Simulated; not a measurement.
Results of a calculation; reference values are marked as such.
Question: No36+, 66 electrons, occupied as [Kr] 4d10 4f14 5s2 5p4. Code: a radial shooting solver on a logarithmic mesh with Libxc functionals. Model: non-relativistic Kohn-Sham, LB94 model potential, spin-polarised, spherical densities, point nucleus; open shells are filled with parallel spins first (spin-orbit coupling, left out, can overturn this in heavy ions); relativity is left out, which matters for an element this heavy. Some entries of the table are withheld. Estimate them.

orbital  occ.  eigenvalue (eV)  <r> (bohr)  <1/r> (bohr^-1)
1s up       1        -125917.5     0.01481            101.5
1s down     1        -125917.4     0.01481            101.5
2s up       1        -23292.38     0.06169            24.18
2s down     1        -23291.97     0.06169            24.18
2p up       3        -22661.12     0.05194            24.25
2p down     3        -22660.40     0.05194            24.25
3s up       1        -6928.799      0.1521            9.631
3s down     1        -6928.320      0.1521            9.631
3p up       3        -6611.235      0.1438            9.608
3p down     3        -6610.684      0.1438            9.608
3d up       5        -6017.098      0.1240            9.574
3d down     5        -6016.653      0.1240            9.574
4s up       1        -2651.635      0.3161            4.490
4s down     1        -2651.489      0.3162            4.487
4p up       3        -2498.453      0.3132            4.428
4p down     3        -2498.310      0.3134            4.425
4d up       5              (1)      0.3046            4.309
4d down     5              (2)      0.3047            4.306
4f up       7        -1813.194      0.2823            4.132
4f down     7        -1813.040      0.2824            4.130
5s up       1        -1350.215      0.5802              (3)
5s down     1        -1348.988      0.5788              (4)
5p up       3        -1280.634      0.5878            2.347
5p down     1        -1279.291      0.5863            2.357

Answer: 
(1) 4d up eigenvalue (eV): -2211.895
(2) 4d down eigenvalue (eV): -2211.800
(3) 5s up <1/r> (bohr^-1): 2.400
(4) 5s down <1/r> (bohr^-1): 2.409

The run behind this needed 0.21 s of wall time on one thread (processor not recorded).
